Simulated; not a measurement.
Born–Oppenheimer molecular dynamics of BCl$_{2}$H$_{4}$NO (9 atoms, charge 0, multiplicity 1). It starts at the highest image of a converged band. Of that band: Neighbouring images differ by up to 1.4 eV, so the band resolves the path poorly. A vibrational analysis at the climbing image gives one clearly imaginary mode, 1353i cm⁻¹: a first-order saddle point.

These are results of RKS PBE0-D4/def2-mTZVP, not measurements.

| Property | Result |
| --- | --- |
| ensemble | NVE (velocity Verlet) |
| time step | 0.5 fs |
| steps asked | 200 |
| starting velocities drawn for | 300 K |
| seed | 11381 |

Frames 1 fs apart, positions in Å.

Velocities at 60 fs (Å/ps):

```
B 0.78 -13.24 -2.04
N -7.43 12.27 -9.76
H 20.03 0.34 -15.42
H -12.21 -11.13 0.42
Cl -3.23 3.90 0.58
Cl 1.47 0.16 2.89
O 8.41 -8.82 5.72
H 27.40 42.55 -6.60
H -11.93 -63.05 -33.70
```

```xyz
9
Properties=species:S:1:pos:R:3 time_fs=60 energy_less_start_eV=-0.728 T=1100
B -0.306 0.342 0.149
N 0.129 0.084 1.795
H -0.506 -0.719 1.943
H 1.139 -0.016 1.684
Cl 1.240 -0.427 -0.469
Cl -1.748 -0.727 -0.023
O -0.420 1.694 -0.149
H -0.245 1.975 -1.044
H -0.004 0.813 2.470
9
Properties=species:S:1:pos:R:3 time_fs=61 energy_less_start_eV=-0.608 T=972
B -0.305 0.329 0.148
N 0.122 0.096 1.784
H -0.479 -0.718 1.931
H 1.125 -0.032 1.687
Cl 1.236 -0.423 -0.468
Cl -1.747 -0.727 -0.020
O -0.412 1.685 -0.143
H -0.218 2.016 -1.050
H -0.020 0.756 2.441
9
Properties=species:S:1:pos:R:3 time_fs=62 energy_less_start_eV=-0.513 T=871
B -0.303 0.317 0.147
N 0.114 0.107 1.772
H -0.444 -0.719 1.925
H 1.110 -0.055 1.695
Cl 1.234 -0.420 -0.469
Cl -1.746 -0.727 -0.018
O -0.404 1.677 -0.137
H -0.192 2.049 -1.046
H -0.047 0.728 2.437
9
Properties=species:S:1:pos:R:3 time_fs=63 energy_less_start_eV=-0.672 T=1039
B -0.300 0.307 0.146
N 0.106 0.117 1.757
H -0.404 -0.726 1.925
H 1.095 -0.082 1.707
Cl 1.231 -0.416 -0.469
Cl -1.745 -0.727 -0.015
O -0.396 1.669 -0.132
H -0.169 2.069 -1.025
H -0.087 0.736 2.467
9
Properties=species:S:1:pos:R:3 time_fs=64 energy_less_start_eV=-0.756 T=1130
B -0.296 0.299 0.146
N 0.099 0.125 1.741
H -0.364 -0.741 1.931
H 1.082 -0.110 1.724
Cl 1.229 -0.413 -0.470
Cl -1.745 -0.727 -0.013
O -0.388 1.662 -0.128
H -0.150 2.077 -0.988
H -0.134 0.766 2.513
9
Properties=species:S:1:pos:R:3 time_fs=65 energy_less_start_eV=-0.612 T=975
B -0.292 0.292 0.147
N 0.091 0.133 1.725
H -0.328 -0.763 1.943
H 1.073 -0.134 1.745
Cl 1.227 -0.411 -0.471
Cl -1.745 -0.728 -0.010
O -0.380 1.656 -0.124
H -0.132 2.073 -0.941
H -0.181 0.797 2.553
9
Properties=species:S:1:pos:R:3 time_fs=66 energy_less_start_eV=-0.376 T=717
B -0.287 0.287 0.148
N 0.083 0.142 1.711
H -0.296 -0.787 1.958
H 1.067 -0.149 1.770
Cl 1.226 -0.408 -0.473
Cl -1.746 -0.729 -0.008
O -0.373 1.650 -0.119
H -0.113 2.066 -0.900
H -0.223 0.817 2.571
9
Properties=species:S:1:pos:R:3 time_fs=67 energy_less_start_eV=-0.259 T=590
B -0.282 0.284 0.149
N 0.075 0.150 1.701
H -0.269 -0.805 1.975
H 1.062 -0.151 1.797
Cl 1.225 -0.406 -0.476
Cl -1.746 -0.730 -0.006
O -0.366 1.644 -0.113
H -0.087 2.062 -0.877
H -0.255 0.820 2.561
9
Properties=species:S:1:pos:R:3 time_fs=68 energy_less_start_eV=-0.351 T=689
B -0.277 0.283 0.151
N 0.066 0.158 1.693
H -0.248 -0.812 1.989
H 1.056 -0.138 1.825
Cl 1.225 -0.405 -0.479
Cl -1.747 -0.731 -0.004
O -0.361 1.637 -0.106
H -0.052 2.063 -0.877
H -0.277 0.806 2.521
9
Properties=species:S:1:pos:R:3 time_fs=69 energy_less_start_eV=-0.505 T=855
B -0.271 0.283 0.153
N 0.057 0.164 1.689
H -0.235 -0.806 1.999
H 1.049 -0.108 1.851
Cl 1.226 -0.404 -0.482
Cl -1.749 -0.732 -0.003
O -0.356 1.631 -0.097
H -0.012 2.064 -0.889
H -0.291 0.781 2.458
9
Properties=species:S:1:pos:R:3 time_fs=70 energy_less_start_eV=-0.529 T=882
B -0.266 0.285 0.156
N 0.049 0.168 1.688
H -0.229 -0.788 2.004
H 1.040 -0.060 1.874
Cl 1.226 -0.403 -0.486
Cl -1.751 -0.734 -0.001
O -0.352 1.627 -0.089
H 0.028 2.059 -0.899
H -0.302 0.755 2.385
9
Properties=species:S:1:pos:R:3 time_fs=71 energy_less_start_eV=-0.471 T=825
B -0.260 0.287 0.158
N 0.042 0.170 1.688
H -0.231 -0.763 2.004
H 1.032 0.002 1.893
Cl 1.228 -0.403 -0.491
Cl -1.753 -0.736 0.000
O -0.349 1.624 -0.081
H 0.061 2.041 -0.898
H -0.322 0.746 2.321
```

Of the whole run (100 fs, mean temperature of the second half 1051 K): The conserved energy stayed within 0.67 meV per atom of its start (net change -0.088 meV per atom), so the integration is sound. The kinetic energy rose, since the run started high on the potential surface and went downhill. A run of 0.1 ps of so small a system gives no equilibrium averages. The orbitals stay closed-shell, which can raise the energy where a bond breaks towards radicals; this wasn't checked here.

Run time: 5.8 min on 4 threads of Arm Neoverse V1, on a shared host, peak memory 0.28 GiB.
